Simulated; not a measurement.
C4F5, charge +1, singlet, at a GFN2-xTB geometry (a state made from the parent by changing its charge); PBE0/6-31G.

The program was given this input:
Input:
```yaml
crystal:
  periodic: [false, false, false]
  atoms:
    - {symbol: F, position_ang: [-0.08417320, 2.24926571, 0.44693439]}
    - {symbol: C, position_ang: [0.06524787, 1.02420408, 0.18578024]}
    - {symbol: C, position_ang: [1.16150928, 0.21199808, -0.15807597]}
    - {symbol: F, position_ang: [2.40910908, 0.43970936, -0.32786846]}
    - {symbol: C, position_ang: [0.36619089, -0.94545810, -0.24449703]}
    - {symbol: F, position_ang: [0.58907346, -2.15711158, -0.51564895]}
    - {symbol: C, position_ang: [-0.93375350, -0.17042821, 0.12707948]}
    - {symbol: F, position_ang: [-1.49815460, -0.50663220, 1.27135491]}
    - {symbol: F, position_ang: [-1.85531776, -0.10544187, -0.81496303]}
basis:
  gaussian:
    orbitals: 6-31G
hamiltonian:
  xc: pbe0
total_charge: 1
```

What the program printed (banner, timings and long lists left out):

```
Functional definition: PBE0
883 factors; integrals over basis functions are off by at most 1.9e-4 eV
mean field evaluation 1: about -17692.2823 eV, gradient 5.4e1 eV
mean field evaluation 2: about -17685.4516 eV, gradient 8.7e1 eV
mean field evaluation 4: about -17696.6298 eV, gradient 3.6e0 eV
mean field evaluation 8: about -17696.8692 eV, gradient 2.0e-1 eV
mean field evaluation 16: about -17696.8692 eV, gradient 2.9e-5 eV
mean field -17696.86923251 eV, -650.3479489258 hartree, gradient 2.9e-5 eV, S^2 0.000000; 0 other end points of the search recorded, 0 dependent functions left out
reference -17696.86924324 eV, -650.3479493203 hartree; 34, 34 occupied and 47, 47 virtual orbitals, 883 factors
Total energy: -17696.86924324 eV, -650.3479493203 hartree
```
